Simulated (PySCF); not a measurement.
Isomers of C6H13FOSi2, mass 176.049 u with the commonest isotopes. Level of theory: PBE0/pcSseg-1 in PySCF (dipole) on a GFN2-xTB geometry, gas phase. One conformer each, none proved a minimum here; rigid rotors.

Question: Order these by rotational constant A, smallest first.
A. `[CH2:1]=[CH:2][Si@@H:3]1[C@@H:4]([CH2:5][F:6])[CH2:7][Si@H:8]1[O:9][CH3:10]` with C1–C2–Si3–C4 -138°, Si3–C4–C5–F6 -62°, C7–Si8–O9–C10 179°, C2–Si3–C4–C5 103°, Si3–C4–C7–Si8 18°, C4–C7–Si8–O9 -134°, C2–Si3–Si8–C7 120°
B. `[CH2:1]=[CH:2][CH2:3][C@@H:4]1[CH2:5][C@@H:6]([Si@@H:7]([F:8])[SiH3:9])[O:10]1` with C1–C2–C3–C4 119°, C2–C3–C4–C5 -72°, C5–C6–Si7–F8 -2°
C. `[CH3:1][SiH2:2][CH2:3][C@@H:4]1[C:5](=[O:6])[CH2:7][SiH2:8][C@@H:9]1[F:10]` with C1–Si2–C3–C4 113°, Si2–C3–C4–C5 -51°, C3–C4–C5–O6 14°, C4–C5–C7–Si8 24°, C5–C7–Si8–C9 -3°, C7–Si8–C9–F10 99°
D. `[CH3:1][O:2]/[C:3]([SiH3:4])=[C:5](\[F:6])[SiH2:7][CH:8]1[CH2:9][CH2:10]1` with C1–O2–C3–Si4 180°, C3–C5–Si7–C8 97°, C5–Si7–C8–C9 -94°
E. `[CH2:1]=[CH:2][C@@H:3]1[C@H:4]([F:5])[CH2:6][CH2:7][Si@@H:8]1[O:9][SiH3:10]` with C1–C2–C3–C4 -136°, C7–Si8–O9–Si10 -80°, C2–C3–C4–F5 -47°, C3–C4–C6–C7 52°, C4–C6–C7–Si8 -34°, C6–C7–Si8–O9 127°
F. `[CH2:1]=[CH:2][C@@H:3]1[C@@H:4]([F:5])[CH2:6][CH2:7][Si@@H:8]1[O:9][SiH3:10]` with C1–C2–C3–C4 -148°, C7–Si8–O9–Si10 -122°, C2–C3–C4–F5 158°, C3–C4–C6–C7 -48°, C4–C6–C7–Si8 33°, C6–C7–Si8–O9 106°

Answer: E (1110 MHz), A (1180 MHz), D (1418 MHz), F (1530 MHz), C (1909 MHz), B (1984 MHz).

Question: Order these by rotational constant C, largest first.
A. `[CH3:1][SiH2:2][CH2:3][C@@H:4]1[C:5](=[O:6])[CH2:7][SiH2:8][C@@H:9]1[F:10]` with C1–Si2–C3–C4 113°, Si2–C3–C4–C5 -51°, C3–C4–C5–O6 14°, C4–C5–C7–Si8 24°, C5–C7–Si8–C9 -3°, C7–Si8–C9–F10 99°
B. `[CH3:1][O:2]/[C:3]([SiH3:4])=[C:5](\[F:6])[SiH2:7][CH:8]1[CH2:9][CH2:10]1` with C1–O2–C3–Si4 180°, C3–C5–Si7–C8 97°, C5–Si7–C8–C9 -94°
C. `[CH2:1]=[CH:2][C@@H:3]1[C@H:4]([F:5])[CH2:6][CH2:7][Si@@H:8]1[O:9][SiH3:10]` with C1–C2–C3–C4 -136°, C7–Si8–O9–Si10 -80°, C2–C3–C4–F5 -47°, C3–C4–C6–C7 52°, C4–C6–C7–Si8 -34°, C6–C7–Si8–O9 127°
D. `[CH2:1]=[CH:2][Si@@H:3]1[C@@H:4]([CH2:5][F:6])[CH2:7][Si@H:8]1[O:9][CH3:10]` with C1–C2–Si3–C4 -138°, Si3–C4–C5–F6 -62°, C7–Si8–O9–C10 179°, C2–Si3–C4–C5 103°, Si3–C4–C7–Si8 18°, C4–C7–Si8–O9 -134°, C2–Si3–Si8–C7 120°
E. `[CH2:1]=[CH:2][CH2:3][C@@H:4]1[CH2:5][C@@H:6]([Si@@H:7]([F:8])[SiH3:9])[O:10]1` with C1–C2–C3–C4 119°, C2–C3–C4–C5 -72°, C5–C6–Si7–F8 -2°
F. `[CH3:1][CH2:2][CH2:3][O:4][C:5]1=[C:6]([CH3:7])[Si@H:8]([F:9])[SiH2:10]1` with C1–C2–C3–O4 179°, C2–C3–O4–C5 158°, C3–O4–C5–C6 173°
G. `[CH2:1]=[CH:2][C@@H:3]1[C@@H:4]([F:5])[CH2:6][CH2:7][Si@@H:8]1[O:9][SiH3:10]` with C1–C2–C3–C4 -148°, C7–Si8–O9–Si10 -122°, C2–C3–C4–F5 158°, C3–C4–C6–C7 -48°, C4–C6–C7–Si8 33°, C6–C7–Si8–O9 106°

Answer: C (662.8 MHz), G (551.2 MHz), A (510.8 MHz), B (460.3 MHz), D (448.8 MHz), E (412.2 MHz), F (381.1 MHz).

Question: Order these by dipole moment, largest first.
A. `[CH2:1]=[CH:2][C@@H:3]1[C@H:4]([F:5])[CH2:6][CH2:7][Si@@H:8]1[O:9][SiH3:10]` with C1–C2–C3–C4 -136°, C7–Si8–O9–Si10 -80°, C2–C3–C4–F5 -47°, C3–C4–C6–C7 52°, C4–C6–C7–Si8 -34°, C6–C7–Si8–O9 127°
B. `[CH2:1]=[CH:2][C@@H:3]1[C@@H:4]([F:5])[CH2:6][CH2:7][Si@@H:8]1[O:9][SiH3:10]` with C1–C2–C3–C4 -148°, C7–Si8–O9–Si10 -122°, C2–C3–C4–F5 158°, C3–C4–C6–C7 -48°, C4–C6–C7–Si8 33°, C6–C7–Si8–O9 106°
C. `[CH3:1][CH2:2][CH2:3][O:4][C:5]1=[C:6]([CH3:7])[Si@H:8]([F:9])[SiH2:10]1` with C1–C2–C3–O4 179°, C2–C3–O4–C5 158°, C3–O4–C5–C6 173°
D. `[CH2:1]=[CH:2][Si@@H:3]1[C@@H:4]([CH2:5][F:6])[CH2:7][Si@H:8]1[O:9][CH3:10]` with C1–C2–Si3–C4 -138°, Si3–C4–C5–F6 -62°, C7–Si8–O9–C10 179°, C2–Si3–C4–C5 103°, Si3–C4–C7–Si8 18°, C4–C7–Si8–O9 -134°, C2–Si3–Si8–C7 120°
E. `[CH3:1][O:2]/[C:3]([SiH3:4])=[C:5](\[F:6])[SiH2:7][CH:8]1[CH2:9][CH2:10]1` with C1–O2–C3–Si4 180°, C3–C5–Si7–C8 97°, C5–Si7–C8–C9 -94°
F. `[CH2:1]=[CH:2][CH2:3][C@@H:4]1[CH2:5][C@@H:6]([Si@@H:7]([F:8])[SiH3:9])[O:10]1` with C1–C2–C3–C4 119°, C2–C3–C4–C5 -72°, C5–C6–Si7–F8 -2°
G. `[CH3:1][SiH2:2][CH2:3][C@@H:4]1[C:5](=[O:6])[CH2:7][SiH2:8][C@@H:9]1[F:10]` with C1–Si2–C3–C4 113°, Si2–C3–C4–C5 -51°, C3–C4–C5–O6 14°, C4–C5–C7–Si8 24°, C5–C7–Si8–C9 -3°, C7–Si8–C9–F10 99°

Answer: G (3.51 D), C (2.76 D), D (2.41 D), B (1.76 D), F (1.50 D), A (1.32 D), E (0.68 D).

```json
{"SMILES": "C[SiH2]C[C@@H]1C(=O)C[SiH2][C@@H]1F", "point group": "C1", "Ia (u·Å²)": "264.78", "Ib (u·Å²)": "870.69", "Ic (u·Å²)": "989.34", "κ": "-0.90", "μa (D)": "3.10", "μb (D)": "0.28", "μc (D)": "1.61"}
{"SMILES": "C=C[C@@H]1[C@H](F)CC[Si@@H]1O[SiH3]", "point group": "C1", "Ia (u·Å²)": "455.25", "Ib (u·Å²)": "592.80", "Ic (u·Å²)": "762.51", "κ": "-0.15", "μa (D)": "1.09", "μb (D)": "0.19", "μc (D)": "0.72"}
{"SMILES": "CO/C([SiH3])=C(\\F)[SiH2]C1CC1", "point group": "C1", "Ia (u·Å²)": "356.43", "Ib (u·Å²)": "897.16", "Ic (u·Å²)": "1097.97", "κ": "-0.78", "μa (D)": "0.31", "μb (D)": "0.22", "μc (D)": "0.56"}
{"SMILES": "C=CC[C@@H]1C[C@@H]([Si@@H](F)[SiH3])O1", "point group": "C1", "Ia (u·Å²)": "254.78", "Ib (u·Å²)": "1100.29", "Ic (u·Å²)": "1226.09", "κ": "-0.94", "μa (D)": "1.16", "μb (D)": "0.26", "μc (D)": "0.92"}
{"SMILES": "CCCOC1=C(C)[Si@H](F)[SiH2]1", "point group": "C1", "Ia (u·Å²)": "250.23", "Ib (u·Å²)": "1143.51", "Ic (u·Å²)": "1326.21", "κ": "-0.93", "μa (D)": "2.58", "μb (D)": "0.46", "μc (D)": "0.88"}
{"SMILES": "C=C[C@@H]1[C@@H](F)CC[Si@@H]1O[SiH3]", "point group": "C1", "Ia (u·Å²)": "330.33", "Ib (u·Å²)": "733.57", "Ic (u·Å²)": "916.88", "κ": "-0.72", "μa (D)": "1.12", "μb (D)": "0.37", "μc (D)": "1.30"}
{"SMILES": "C=C[Si@@H]1[C@@H](CF)C[Si@H]1OC", "point group": "C1", "Ia (u·Å²)": "428.43", "Ib (u·Å²)": "819.86", "Ic (u·Å²)": "1126.00", "κ": "-0.54", "μa (D)": "2.23", "μb (D)": "0.84", "μc (D)": "0.39"}
```

Run times: 7 timed runs behind this (PBE0/pcSseg-1 NMR shielding; inputs of 23 atoms) took 91 s to 2.5 min of wall time each (median 2 min), on one thread of Arm Neoverse N1 or Arm Neoverse V1. The hosts were shared with other jobs, which can slow a run.
